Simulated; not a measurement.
Cu(CNMe)(SH) (C2H4CuNS), relaxed as a singlet with RKS PBE0-D4/def2-SVP, starting from the GFN2-xTB geometry. Force threshold 0.02 eV/Å.

Another isomer (singlet) lies 0.59 eV lower at PBE0-D4/def2-TZVP; other spin states weren't run for this one.

Start:

```tsv
atom	x (Å)	y (Å)	z (Å)
C1	-0.077	0.102	0.266
C2	1.264	-1.152	-1.505
Cu3	-1.009	0.978	1.526
N4	0.534	-0.469	-0.545
S5	-2.062	2.000	3.134
H6	2.075	-1.699	-1.021
H7	1.682	-0.441	-2.220
H8	0.612	-1.854	-2.028
H9	-3.018	2.535	2.393
```

| step | energy (eV) | largest force component (eV/Å) | SCF passes |
| --- | --- | --- | --- |
| 1 | -59078.8725 | 0.886 | 18 |
| 2 | -59078.9097 | 0.482 | 22 |
| 3 | -59078.9173 | 0.151 | 23 |
| 4 | -59078.9184 | 0.023 | 24 |
| 5 | -59078.9184 | 0.009 | 15 |

Force components are those of the run's own axes.

End:

```xyz
9

C    -0.0729    0.1036    0.2924
C     1.2610   -1.1512   -1.5132
Cu   -1.0133    0.9934    1.5965
N     0.5300   -0.4639   -0.5290
S    -2.0734    2.0144    3.1658
H     2.0839   -1.7102   -1.0446
H     1.6803   -0.4378   -2.2375
H     0.6057   -1.8575   -2.0437
H    -3.0014    2.5091    2.3134
```

By distances, no bond broke or formed. The bond that changes most is C1–Cu3, from 1.80 to 1.84 Å (atoms count from 1).

No frequencies were taken in this run, so the end may be a saddle point.

It took 10 s on 2 threads of AMD EPYC 9R45 on a shared host.
